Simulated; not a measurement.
Reaction (formal exchange of groups at a C–C bond): `[SiH3]CC=S` + CH₄ → `CC[SiH3]` + `C=S`

Program: an electronic-structure code. Geometries: PBE0-D4/def2-TZVP. ΔE: electronic, gas phase. CCSD(T)/CBS is the MP2 limit (def2-TZVPP, def2-QZVPP) plus CCSD(T) − MP2 in def2-TZVPP, frozen cores. This one scheme is used for every species. Functionals use def2-TZVPP. Each species was taken in one conformer, which may not be the lowest.

```
        level  ΔE (kJ/mol)
      LC-ωPBE         43.6
HF/def2-QZVPP         38.8
```

Question: What does CCSD(T)/CBS give? (An estimate is asked.)

Answer: The calculation gave: +44.6 kJ/mol. The listed levels differ from it by -1.0, -5.8 kJ/mol.

Largest T1 diagnostic among the species: 0.016.

The D4 term adds +4.5 kJ/mol with B3LYP and +2.5 kJ/mol with PBE0; it sums over pairs of atoms, weighted by their polarisabilities, and B3LYP, whose exchange is more repulsive, gets the larger term. From BLYP to BHLYP (50 % exact exchange), in def2-TZVPP and without D4, ΔE moves by −3.6 kJ/mol.

B3LYP here is the variant with VWN-RPA as its local correlation; programs differ in this.

CCSD(T)/CBS has its own doubt, a few kJ/mol and more with outer-core shells, so smaller differences from it don't rank the levels.

Wall times of runs on species here (4 to 11 atoms): PBE0-D4/def2-TZVPP single point (4 runs), 0.25 to 4.8 s each; PBE0-D4/def2-TZVP vibrational analysis (4 runs), 1.7 s to 3.3 min each. They ran on 2 threads of Arm Neoverse V1 (where recorded). Some hosts were shared, so the times are rough. The program was a development build.
